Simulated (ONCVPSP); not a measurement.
Ac ONCV: all-electron and pseudo phase curves

- Element: Ac
- Generator: ONCVPSP 4.0.1
- Type: optimised norm-conserving Vanderbilt (ONCV)
- Functional: PW91
- Relativity: fully relativistic
- Frozen core: [Xe] 4f14 5d10
- Valence charge: 11
- Reference configuration: 6s2 6p6 6d1 7s1.75 7p0.25
- Partial waves: 6s+7s: rc 3.00 bohr, ncon 4, nbas 8, qcut 4.4 1/bohr, 2 projectors; 6p+7p: rc 3.45 bohr, ncon 4, nbas 8, qcut 3.1 1/bohr, 2 projectors; 6d: rc 3.20 bohr, ncon 4, nbas 8, qcut 3.1 1/bohr, 1 projector; f scattering state at 0.15 Ha: rc 2.75 bohr, ncon 4, nbas 8, qcut 4.4 1/bohr, 2 projectors, debl 3.4 Ha
- Local potential: polynomial inside 2.10 bohr (lpopt 5, dvloc0 0 Ha)
- Core correction: Teter function, fcfact 5, rcfact 1.05

Open shells are filled in proportion to 2j + 1.

In the f channel the program set the typed energies aside and used -0.002, 3.398 Ha (j = l + 1/2; the other j can differ).

The phase is arctan(r·R′/R) of the radial function R(r), unwrapped; energies in Ha, scanned from -3 to 5 Ha. A pole is an energy at which the radial function vanishes at the test radius. The pseudo phase is shifted by a multiple of π to meet the all-electron one at the reference energy, and phase errors are pseudo minus all-electron; the curves can meet again beyond the range given. Levels narrower than the energy grid can be missing from the lists of poles.

| channel | radius (bohr) | reference energy (Ha) | poles, all-electron | poles, pseudo | unbroken range about the reference energy with phases within 0.05 rad | phase error 1 Ha above the reference energy (rad) |
| --- | --- | --- | --- | --- | --- | --- |
| s | 3.04 | -0.15 | -1.45, 1.44 | -1.45, 1.33, 2.12 | below 1.6 | -0.005 |
| p3/2 | 3.49 | -0.05 | -0.61, 1.49, 4.67 | -0.61, 1.41, 2.74 | below 1.8 | -0.006 |
| p1/2 | 3.49 | -0.06 | -0.90, 1.18, 4.21 | -0.90, 1.20 | below 2.0 | +0.002 |
| d5/2 | 3.25 | -0.09 | 0.40, 3.04 | 0.39, 2.06, 4.62 | below 0.8 | -0.110 |
| d3/2 | 3.25 | -0.10 | 0.34, 2.94 | 0.33, 2.13, 4.62 | below 0.8 | -0.100 |
| f7/2 | 2.80 | -0.00 | 0.18, 2.58 | 0.19, 2.67 | below 0.4 | +0.688 |
| f5/2 | 2.80 | -0.00 | 0.15, 2.55 | 0.16, 2.64 | below 0.4 | +0.750 |

Note: no bound ghost flagged; GHOST(+) flagged for s at 47.8 eV, p1/2 at 200.9 eV.

Phases in the f5/2 channel:

| E (Ha) | all-electron | pseudo |
| --- | --- | --- |
| -2.98 | 1.404 | 1.403 |
| -2.76 | 1.397 | 1.396 |
| -2.54 | 1.389 | 1.388 |
| -2.32 | 1.379 | 1.379 |
| -2.10 | 1.368 | 1.368 |
| -1.88 | 1.354 | 1.355 |
| -1.66 | 1.338 | 1.339 |
| -1.44 | 1.318 | 1.320 |
| -1.22 | 1.292 | 1.294 |
| -1.00 | 1.255 | 1.260 |
| -0.78 | 1.199 | 1.207 |
| -0.56 | 1.099 | 1.113 |
| -0.34 | 0.842 | 0.869 |
| -0.12 | -0.445 | -0.424 |
| 0.10 | -1.492 | -1.484 |
| 0.32 | -1.761 | -1.727 |
| 0.54 | -1.980 | -1.889 |
| 0.76 | -2.360 | -2.099 |
| 0.98 | -3.244 | -2.526 |
| 1.20 | -4.036 | -3.409 |
| 1.42 | -4.345 | -4.082 |
| 1.64 | -4.488 | -4.361 |
| 1.86 | -4.571 | -4.499 |
| 2.08 | -4.628 | -4.582 |
| 2.30 | -4.671 | -4.642 |
| 2.52 | -4.708 | -4.689 |
| 2.74 | -4.743 | -4.731 |
| 2.96 | -4.778 | -4.772 |
| 3.18 | -4.819 | -4.817 |
| 3.40 | -4.871 | -4.871 |
| 3.62 | -4.952 | -4.947 |
| 3.84 | -5.105 | -5.068 |
| 4.06 | -5.525 | -5.309 |
| 4.28 | -6.700 | -5.898 |
| 4.50 | -7.357 | -6.810 |
| 4.72 | -7.562 | -7.276 |
| 4.94 | -7.657 | -7.471 |

Run time: the ONCVPSP run behind this took 9.1 s of wall time on one thread (processor not recorded).
